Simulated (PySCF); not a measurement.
Fill in the blanks.

Compound: Y(NH2)3 (singlet state).
SMILES: `[NH2][Y]([NH2])[NH2]`

| property | level | value |
| --- | --- | --- |
| point group | PBE0-D3(BJ)/def2-SVP | ? |
| rotational constants A, B, C | PBE0-D3(BJ)/def2-SVP | 4.136, 4.124, 2.065 GHz |
| dipole moment | B3LYP/def2-SVPD | ? |
| HOMO energy | B3LYP/def2-SVPD | ? |
| LUMO energy | B3LYP/def2-SVPD | -1.49 eV |
| lowest singlet excitation | TDDFT B3LYP/def2-SVPD | 3.76 eV (330 nm, f = 0.097) |
| lowest triplet excitation (Tamm–Dancoff) | TDA B3LYP/def2-SVPD | 3.58 eV |
| static isotropic polarisability | B3LYP/def2-SVPD | 72.3 au |
| vertical ionisation energy | ΔSCF B3LYP/def2-SVPD | ? |
| 1H chemical shifts (computed TMS as zero) by class | GIAO PBE0/pcSseg-1 (def2-TZVP on Y) | 2.59 (6 H) ppm |

The electronic properties come from PySCF, for the isolated species, density fitting. Isolated species at its PBE0-D3(BJ)/def2-SVP geometry, gas phase. Atoms past krypton carry effective core potentials; spin–orbit coupling is left out. Atoms bound to Y lack the heavy atom's spin–orbit term in their shielding, so their NMR values are less reliable.

Question: The HOMO energy?

Answer: -6.16 eV.

Question: The vertical ionisation energy?

Answer: 8.07 eV.

Question: What is the dipole moment?

Answer: 0.00 D by symmetry (numerical residue 0.04 D).

Question: What is the point group?

Answer: D3h.

The rotational constants are those of an oblate symmetric top; the small spread among constants that symmetry makes equal is optimisation noise. The ΔSCF ionisation energy exceeds −ε(HOMO) by 1.91 eV with B3LYP. With B = h/(8π²I), that is 505.379 GHz u Å² over I, the principal moments of inertia are 122.2, 122.5 and 244.7 u Å² (most abundant isotopes); the inertial defect Ic − Ia − Ib is 0.0 u Å² (zero for a rigid planar frame, negative otherwise). Point group D3h forbids a permanent dipole, so the rigid molecule has no electric-dipole pure rotational spectrum.

Wall-clock times with 10 atoms in the input: PBE0/pcSseg-1 Y:def2-TZVP NMR shielding, 12 s; PBE0-D3(BJ)/def2-SVP geometry optimisation, 56 s; TDDFT B3LYP/def2-SVPD, 97 s. They ran on one thread (processor not recorded). Each time covers all that its run computed.
